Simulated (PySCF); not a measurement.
Two species compared at the same levels of theory.

First species: C4H9FOSi.
Z-matrix (Å and degrees, GFN2-xTB geometry), rows numbered from 1:
```
O 
C   1  1.4055
C   2  1.5319  1  111.99
C   3  1.4986  2  109.58  1   -59.35
Si  4  1.8966  3  118.95  2    59.66
C   4  1.3207  3  119.10  2  -117.47
F   6  1.3484  4  122.38  3   178.43
H   1  0.9632  2  108.98  3   -64.97
H   2  1.0923  1  105.54  3  -119.34
H   2  1.0989  1  110.71  3   123.38
H   3  1.0923  2  109.28  1   178.40
H   3  1.0941  2  108.84  1    60.25
H   5  1.4682  4  108.12  3    36.43
H   5  1.4653  4  106.53  3   151.71
H   5  1.4570  4  110.96  3   -88.24
H   6  1.0841  4  126.67  3    -2.26
```

Second species: C₆H₄N₂O.
Structure used (GFN2-xTB), in Å, numbered top down from 1:
```
atom  x, y, z in Å
C1    -2.2528   -0.4153    0.0959
C2    -0.7837   -0.7053   -0.0289
O3    -0.3224   -1.8074   -0.1988
C4     0.0812    0.4961    0.0730
C5     1.4213    0.4124   -0.0435
C6     2.2435    1.5655    0.0536
N7     2.8932    2.5043    0.1349
C8     2.1340   -0.7957   -0.2718
N9     2.8040   -1.7053   -0.4565
H10   -2.4538    0.0608    1.0542
H11   -2.8235   -1.3363    0.0185
H12   -2.5591    0.2711   -0.6919
H13   -0.3863    1.4556    0.2436
```

Levels: B3LYP/def2-SVPD for dipole moment, HOMO energy, LUMO energy, HOMO–LUMO gap, static isotropic polarisability and electronic spatial extent ⟨r²⟩ about the centre of nuclear charge; TDDFT B3LYP/def2-SVPD for lowest singlet excitation; TDA B3LYP/def2-SVPD for lowest triplet excitation (Tamm–Dancoff); GFN2-xTB for rotational constant A and rotational constant C. Geometries: GFN2-xTB. All species are isolated and taken at one optimised geometry, non-relativistic unless stated. Electronic properties by PySCF.

The conformers computed, where there is a choice (atom-mapped SMILES and torsion angles):
- `[OH:1][CH2:2][CH2:3]/[C:4]([SiH3:5])=[CH:6]/[F:7]`: O1–C2–C3–C4 -59°, C2–C3–C4–Si5 60°, H–O1–C2–C3 -65°
- `[CH3:1][C:2](=[O:3])[CH:4]=[C:5]([C:6]#[N:7])[C:8]#[N:9]`: C1–C2–C4–C5 -179°

Values for the first species:

```
Dipole moment                                                     : 3.20 D
HOMO energy                                                       : -7.11 eV
LUMO energy                                                       : -0.46 eV
HOMO–LUMO gap                                                     : 6.65 eV
Lowest singlet excitation                                         : 6.18 eV
Lowest triplet excitation (Tamm–Dancoff)                          : 4.25 eV
Static isotropic polarisability                                   : 81.9 au
Electronic spatial extent ⟨r²⟩ about the centre of nuclear charge : 1072 bohr²
Rotational constant A                                             : 3.173 GHz
Rotational constant C                                             : 1.096 GHz
```

**Question.** Estimate the same properties for the second species, and the change in each.

**Answer.** 
| property | first | second | second less first |
| --- | --- | --- | --- |
| dipole moment | 3.20 D | 5.96 D | +2.76 D |
| HOMO energy | -7.11 eV | -8.17 eV | -1.06 eV |
| LUMO energy | -0.46 eV | -4.08 eV | -3.62 eV |
| HOMO–LUMO gap | 6.65 eV | 4.09 eV | -2.56 eV |
| lowest singlet excitation | 6.18 eV | 2.77 eV | -3.41 eV |
| lowest triplet excitation (Tamm–Dancoff) | 4.25 eV | 2.40 eV | -1.85 eV |
| static isotropic polarisability | 81.9 au | 86.0 au | +4.1 au |
| electronic spatial extent ⟨r²⟩ about the centre of nuclear charge | 1072 bohr² | 1295 bohr² | +223 bohr² |
| rotational constant A | 3.173 GHz | 2.718 GHz | -0.455 GHz |
| rotational constant C | 1.096 GHz | 0.826 GHz | -0.270 GHz |

On the first: The principal polarisabilities are 66.3, 86.0 and 93.5 au; their mean is the isotropic value. The polarisability is 12.14 Å³ as a volume (1 au = 0.148185 Å³), or 1.28 au for each of the 64 electrons.

On the second: S1 lies 1.32 eV below the HOMO–LUMO gap; its leading configuration is HOMO→LUMO, weight 0.98. 1 of the 8 computed singlets lies in the visible range (750 to 380 nm, 1.65 to 3.26 eV), with an oscillator strength of 0.000.

Timing: of two timed runs behind this (TDDFT B3LYP/def2-SVPD; inputs of 13 to 16 atoms), the shorter took 70 s of wall time and the longer 77 s, on one thread of Arm Neoverse N1 or Intel Xeon at 2.7 GHz. The hosts were shared with other jobs, which can slow a run.
